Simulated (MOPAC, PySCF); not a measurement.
C8H8Sn, SMILES `C1=[CH][SnH2][c]2c1cccc2`, neutral singlet in the gas phase. 

Z-matrix (Å, degrees):
```
C
C 1 1.3988
H 2 1.0938 1 119.63
C 2 1.3948 3 120.09 1 -179.99
H 4 1.0927 2 119.81 3 -0.03
C 4 1.3930 5 120.00 2 180.00
H 6 1.0929 4 120.08 5 0.02
C 6 1.3995 7 119.94 4 -180.00
C 8 1.3904 6 120.28 7 179.98
H 8 1.0935 9 120.59 1 -179.98
C 1 1.4775 2 122.00 3 0.03
C 11 1.3463 1 121.70 2 -179.97
H 12 1.0919 11 121.52 1 179.97
H 11 1.0979 12 121.53 13 -0.03
Sn 12 2.1369 13 130.09 11 179.99
H 15 1.7123 12 115.59 13 64.99
H 15 1.7123 16 109.63 9 -131.73
```
Charge 0, spin multiplicity 1.

All levels are single points at this geometry (PBE0-D3(BJ)/def2-SVP); Pople sets use spherical d functions. Orbital energies aren't observables, and empty levels follow the basis.

```csv
level,HOMO (eV),LUMO (eV),gap (eV),dipole (D),"vertical IE, Delta-SCF (eV)"
PBE0-D3(BJ)/def2-TZVP in PySCF,-6.57,-1.31,5.25,0.30,8.13
ωB97X-D3(BJ)/def2-TZVP in PySCF,-8.67,0.68,9.35,0.22,8.28
BP86/6-31G* (LANL2DZ on Sn) in PySCF,-5.45,-1.94,3.52,0.44,–
M06-2X/6-31G* (LANL2DZ on Sn) in PySCF,-7.37,-0.25,7.12,0.24,–
PBE/6-31G* (LANL2DZ on Sn) in PySCF,-5.37,-1.85,3.52,0.45,7.88
SVWN5/6-31G* (LANL2DZ on Sn) in PySCF,-5.53,-2.02,3.51,0.39,8.09
HF/6-31G* (LANL2DZ on Sn) in PySCF,-8.09,2.44,10.53,0.27,–
PM3 in MOPAC,-9.14,-0.37,8.77,0.09,–
PM7 in MOPAC,-8.54,0.33,8.88,2.58,–
```
